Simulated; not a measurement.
Compare A (`COC(=O)C1CC1`) with its isomer B (`O=C1CCCCO1`).

Calculated with an electronic-structure code (gas phase, PBE0-D4/def2-TZVP geometries, no zero-point term in ΔE). CCSD(T)/CBS is the MP2 limit (def2-TZVPP, def2-QZVPP) plus CCSD(T) − MP2 in def2-TZVPP, frozen cores. Functionals use def2-TZVPP. B3LYP here is the variant with VWN-RPA as its local correlation; programs differ in this. One conformer a species, not always the lowest.

A:

Z-matrix (Å, degrees):
```
C
O 1 1.422
H 1 1.091 2 110.7
H 1 1.088 2 105.9 3 -119.7
H 1 1.091 2 110.7 3 120.5
C 2 1.344 1 115.2 3 -60.5
C 6 1.476 2 112.5 1 -180.0
O 6 1.203 2 123.1 1 0.0
C 7 1.508 6 120.4 2 -34.8
C 7 1.508 6 120.4 2 34.8
H 7 1.081 6 112.2 2 -180.0
H 9 1.082 7 116.8 6 1.0
H 9 1.082 7 116.5 6 -141.0
H 10 1.082 7 116.5 6 141.0
H 10 1.082 7 116.8 6 -1.0
```

B:

```xyz
15

O    -2.388   -1.396    0.724
C    -1.354   -0.839    0.488
C    -1.015   -0.325   -0.893
C     0.109    0.695   -0.960
C     1.239    0.233   -0.061
C     0.719    0.100    1.348
O    -0.435   -0.736    1.464
H    -1.945    0.039   -1.330
H    -0.740   -1.220   -1.464
H     0.442    0.822   -1.992
H    -0.248    1.673   -0.620
H     1.630   -0.729   -0.408
H     2.071    0.942   -0.060
H     1.459   -0.344    2.015
H     0.455    1.087    1.747
```

Q: Which is lower in electronic energy at CCSD(T)/CBS, and by how much? (Estimate.)

A: Computed: B, by 82.6 kJ/mol.

Q: Give E(B) − E(A) in kJ/mol with B3LYP, B2PLYP, BLYP-D4, B3LYP-D4, PBE-D4, ωB97M-V, CCSD/def2-TZVPP. (Best estimate.)

A: The calculation gave: B3LYP -73.3, B2PLYP -75.8, BLYP-D4 -76.3, B3LYP-D4 -78.8, PBE-D4 -77.7, ωB97M-V -78.8, CCSD/def2-TZVPP -81.0. None reverses the order clearly.

Q: Does the order hold for the free energy at 298.15 K (harmonic terms from PBE0-D4)? (An estimate is asked.)

A: The calculation gave: Yes: G(B) − G(A) = -72.0 kJ/mol, for one conformer each.

Largest T1 diagnostic: 0.013.

The D4 term adds −5.5 kJ/mol with B3LYP and −2.8 kJ/mol with PBE0; it sums over pairs of atoms, weighted by their polarisabilities, and B3LYP, whose exchange is more repulsive, gets the larger term. From PBE to PBE0 (25 % exact exchange), in def2-TZVPP and without D4, E(B) − E(A) moves by −4.5 kJ/mol.

Wall-clock times of runs on species here (15 atoms): PBE0-D4/def2-TZVPP single point (2 runs), 2.5 to 3.2 s each; PBE-D4/def2-TZVPP single point (2 runs), 2.7 to 6 s each; MP2/def2-QZVPP single point (2 runs), 4 to 5.5 s each; B3LYP-D4/def2-TZVPP single point (2 runs), 4.3 to 5.5 s each; CCSD(T)/def2-TZVPP single point (2 runs), 9.5 to 12 s each; PBE0-D4/def2-TZVP vibrational analysis (2 runs), 2.1 to 4.7 min each. They ran on one NVIDIA H100 GPU, with 2 threads of AMD EPYC 7R13. The hosts and some GPUs were shared, and the program was a development build.
